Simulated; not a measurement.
The same group exchange along the group Sc, Y.

Gas-phase electronic energies from the program, PBE0-D4/def2-TZVP geometries. CBS: MP2 limit from def2 TZ/QZ plus the TZ coupled-cluster correction, frozen cores. This one scheme is used for every species. Functionals use def2-TZVPP. B3LYP here is the variant with VWN-RPA as its local correlation; programs differ in this. Elements past krypton have def2 core potentials. For Sc, Y outer-core shells are correlated without core-valence functions, which leaves a few kJ/mol of doubt a bond. Scalar relativity is left out up to krypton. One conformer a species, not always the lowest.

```tsv
reaction	RPA@PBE/def2-TZVPP (kJ/mol)	revPBE-D4 (kJ/mol)	B3LYP-D4 (kJ/mol)	CCSD(T)/CBS(def2) (kJ/mol)
`[OH][Sc]([F])[F]` + CH₄ → `[CH3][Sc]([F])[F]` + H₂O	197	196	205	195
`[OH][Y]([F])[F]` + CH₄ → `[CH3][Y]([F])[F]` + H₂O	200	198	209	203
```

Largest T1 diagnostic: 0.017, for `[OH][Sc]([F])[F]`.

Wall-clock times of runs on species here: PBE0-D4/def2-TZVP vibrational analysis (6 runs), 0.8 s to 2.2 min each. They ran on 2 to 4 threads of Arm Neoverse V2 (where recorded). Some shared hosts; development build.
